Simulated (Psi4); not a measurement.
BiF2 (SMILES [F][Bi+][F]), charge +1, singlet, at a GFN2-xTB geometry (such geometries of metal compounds can be far from the true shape) (core potentials on Bi).

The Psi4 input:
```
memory 2 GB

molecule {
1 1
Bi    0.21401065    0.09550529    0.08737795
F    -1.10376564    0.60339354   -1.25736162
F    -0.86988811   -1.48416454    0.45154277
}

set {
  basis def2-qzvpp
}

energy('scf')
print_variables()
```

### Question
What number of basis functions does HF/def2-QZVPP (Psi4) give?

### Answer
196

### Question
What is the computed total energy (HF/def2-QZVPP)?

### Answer
-412.277120 Ha

### Question
What is the computed nuclear repulsion energy (HF/def2-QZVPP)?

### Answer
128.1726 Eh
